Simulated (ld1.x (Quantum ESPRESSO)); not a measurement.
# revPBE TM dataset for Cr, scalar-relativistic all-electron reference.

The input file (ld1.x (Quantum ESPRESSO) 7.5):

```
&input
   title='Cr', zed=24., rel=1, dft='REVPBE', iswitch=3,
   config='[Ar] 3d3 4s0 4p0',
   nld=3, rlderiv=2.70, eminld=-5.0, emaxld=5.0, deld=0.02
 /
 &inputp
   pseudotype=2, tm=.true., lloc=0,
   nlcc=.false.,
   file_pseudopw='Cr.UPF', file_wfcaegen='ae.wfc', file_wfcncgen='nc.wfc', file_beta='beta', file_chi='chi'
 /
3
4P  2  1   0.00   0.00  2.50  2.50  0.0
3D  3  2   3.00   0.00  1.20  1.20  0.0
4S  1  0   0.00   0.00  2.40  2.40  0.0
 &test
   configts(1)='3d3 4s0 4p0'
 /
```

Command:

```bash
ld1.x < Cr.in > Cr.out
```

Resulting log (shortened: banner, matrices, multipoles, cross overlaps and the repeated all-electron block are left out):

```
Program LD1 v.7.5
     --------------------------- All-electron run ----------------------------

     Cr
     scalar relativistic calculation

     atomic number is 24.00
     dft =REVPBE   lsd =0 sic =0 latt =0  beta=0.20 tr2=1.0E-14
     Exchange-correlation= REVPBE
                           (   1   4   4   4   0   0   0)
     mesh =1183 r(mesh) =  99.18097 a.u. xmin = -7.00 dx = 0.01250
     1 Ry =  13.60569312 eV, c = 137.03599908

     n l     nl                  e(Ry)          e(Ha)          e(eV)
     1 0     1S 1( 2.00)      -435.1954      -217.5977     -5921.1349
     2 0     2S 1( 2.00)       -52.0150       -26.0075      -707.6995
     2 1     2P 1( 6.00)       -44.1727       -22.0863      -600.9998
     3 0     3S 1( 2.00)        -8.2860        -4.1430      -112.7362
     3 1     3P 1( 6.00)        -6.1527        -3.0764       -83.7121
     3 2     3D 1( 3.00)        -2.8684        -1.4342       -39.0262
     4 0     4S 1( 0.00)        -2.1262        -1.0631       -28.9289
     4 1     4P 1( 0.00)        -1.6674        -0.8337       -22.6856

     final scf error:  7.1E-15 reached in  21 iterations

     Etot =   -2097.402166 Ry,   -1048.701083 Ha,  -28536.610222 eV

     Ekin =    2118.831289 Ry,    1059.415644 Ha,   28828.168295 eV
     Encl =   -4944.640332 Ry,   -2472.320166 Ha,  -67275.258965 eV
     Eh   =     823.791536 Ry,     411.895768 Ha,   11208.254837 eV
     Exc  =     -95.384658 Ry,     -47.692329 Ha,   -1297.774388 eV

     normalization and overlap integrals

     s(1S/1S) =  1.000000  <r> =   0.0635  <r2> =    0.0054  r(max) =   0.0417
     s(2S/2S) =  1.000000  <r> =   0.2930  <r2> =    0.1014  r(max) =   0.2428
     s(2P/2P) =  1.000000  <r> =   0.2598  <r2> =    0.0831  r(max) =   0.1988
     s(3S/3S) =  1.000000  <r> =   0.8877  <r2> =    0.9068  r(max) =   0.7764
     s(3P/3P) =  1.000000  <r> =   0.9379  <r2> =    1.0310  r(max) =   0.7961
     s(3D/3D) =  1.000000  <r> =   1.1072  <r2> =    1.5312  r(max) =   0.7961
     s(4S/4S) =  1.000000  <r> =   2.4401  <r2> =    6.6981  r(max) =   2.1912
     s(4P/4P) =  1.000000  <r> =   2.7753  <r2> =    8.6864  r(max) =   2.5142

     ------------------------ End of All-electron run ------------------------

     --------------------- Generating NC pseudopotential ---------------------

      Generating local pot.: lloc=0, matching radius rcloc =   2.4000

      Wfc   4P  rcut= 2.514  Using Troullier-Martins method

      Wfc   3D  rcut= 1.188  Using Troullier-Martins method

     ------------------- End of pseudopotential generation -------------------

     Computing logarithmic derivative in   2.69316
     Computing logarithmic derivative in   2.69316
     Computing the partial wave expansion
       no projector for channel:   0
     R is outside the sphere for l=    1 j= 0.00
     R is outside the sphere for l=    2 j= 0.00

     ---------------------- Testing the pseudopotential ----------------------

     Cr
     scalar relativistic calculation

     atomic number is 24.00   valence charge is  6.00
     dft =REVPBE   lsd =0 sic =0 latt =0  beta=0.20 tr2=1.0E-14
     mesh =1183 r(mesh) =  99.18097 xmin = -7.00 dx = 0.01250

     n l     nl             e AE (Ry)        e PS (Ry)    De AE-PS (Ry)
     3 2     3D   1( 3.00)       -2.86837       -2.86837        0.00000
     1 0     4S   1( 0.00)       -2.12624       -2.12624        0.00000
     2 1     4P   1( 0.00)       -1.66736       -1.66736        0.00000

     eps = 2.0E-15  iter =  4

     Etot =   -2097.402166 Ry,   -1048.701083 Ha,  -28536.610222 eV
     Etotps =   -15.205540 Ry,      -7.602770 Ha,    -206.881914 eV

     Ekin =      34.444289 Ry,      17.222145 Ha,     468.638427 eV
     Encl =     -12.884354 Ry,      -6.442177 Ha,    -175.300572 eV
     Ehrt =       7.413070 Ry,       3.706535 Ha,     100.859962 eV
     Ecxc =      -2.957172 Ry,      -1.478586 Ha,     -40.234371 eV
     Epseu=     -41.221374 Ry,     -20.610687 Ha,    -560.845359 eV

     ---------------------- End of pseudopotential test ----------------------
```

Generation and configuration tests took about 1.1 s on one core of a shared server CPU.
